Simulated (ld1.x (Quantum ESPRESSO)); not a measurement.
**LDA (PZ) TM dataset for Pr (Z = 59), scalar-relativistic all-electron reference.**

* Element: praseodymium
* Generator: ld1.x (Quantum ESPRESSO) 7.5
* Type: norm-conserving Troullier–Martins (Kleinman–Bylander form)
* Functional: LDA (PZ)
* Relativity: scalar-relativistic
* Frozen core: [Kr]
* Valence charge: 23
* Reference configuration: 4d10 4f3 5s2 5p6 5d0 6s2 6p0
* Partial waves: 5s (bound): rc 1.45 bohr; 5p (bound): rc 2.85 bohr; 4f (bound): rc 1.40 bohr; 4d (bound): rc 1.15 bohr
* Local potential: the d channel
* Core correction: none

Occupied shells without a wave of their own: 6s. They enter only through the test configuration that unscreens the potential.

All-electron outer shells of the reference configuration (LDA (PZ), scalar-relativistic, ld1.x):

```csv
shell,level (eV),outermost node (bohr),outermost maximum (bohr)
4s,-287.69,0.32,0.58
4p,-214.74,0.32,0.60
4d,-110.40,0.30,0.64
5s,-39.13,0.74,1.35
5p,-21.54,0.79,1.53
6s,-3.59,1.81,3.80
5d,-2.16,0.91,2.30
4f,-1.43,–,0.69
6p,-1.29,2.18,5.13
```

Problem. Does this generation succeed?

Solution. No. ld1.x (Quantum ESPRESSO) 7.5 stopped with "run_pseudo: Errors in PS-KS equation": the pseudo-atom solver did not find the valence states with the expected number of nodes, which is the usual sign of a ghost state. Before that it printed "Warning: n=2, l=0 expected 1 nodes, found 2".

Run time: the calculation behind this lasted 1.1 s of wall time on one thread (processor not recorded).
